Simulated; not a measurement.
Reactions of C$_{2}$H$_{4}$O$_{2}$S, SMILES `CSC(=O)O`.

Isolated molecules relaxed with PBE0-D4/def2-TZVP; ΔE leaves out vibrations. CCSD(T)/CBS is the MP2 limit (def2-TZVPP, def2-QZVPP) plus CCSD(T) − MP2 in def2-TZVPP, frozen cores. This one scheme is used for every species, atoms too. No spin–orbit coupling; open shells (•) take unrestricted orbitals. Spin–orbit coupling would lower the free atoms: a little for C, O, S. Each species was taken in one conformer, which may not be the lowest.

**Question.** Order these by ΔE at CCSD(T)/CBS, lowest first. (Best estimate.)
A. `CSC(=O)O` + H₂ → `CSC=O` + H₂O
B. `CSC(=O)O` → `O=CC(O)S`
C. `CSC(=O)O` → 2 C• + 4 H• + 2 O• + S•
D. `CSC(=O)O` → `O=S1(=O)CC1`
E. `CSC(=O)O` + `CCl` → `CSC(=O)CCl` + H₂O
F. `CSC(=O)O` → `O=C(O)CS`
G. `CSC(=O)O` + `O[SiH3]` → `O=C(O)O[SiH3]` + CH₃SH

**Answer.** A (-25.9 kJ/mol), G (-8.4 kJ/mol), F (+5.2 kJ/mol), E (+18.0 kJ/mol), B (+95.9 kJ/mol), D (+233.1 kJ/mol), C (+3590.5 kJ/mol).

Largest T1 diagnostic: 0.016, for `CSC=O`.

Wall times of runs on species here: PBE0-D4/def2-TZVP vibrational analysis (12 runs), 0.15 s to 3.3 min each. They ran on 2 to 4 threads of various AMD EPYC, Arm Neoverse and Intel Xeon processors (where recorded), plus one NVIDIA H100 GPU for one of the runs. Some shared hosts and GPUs; development build.
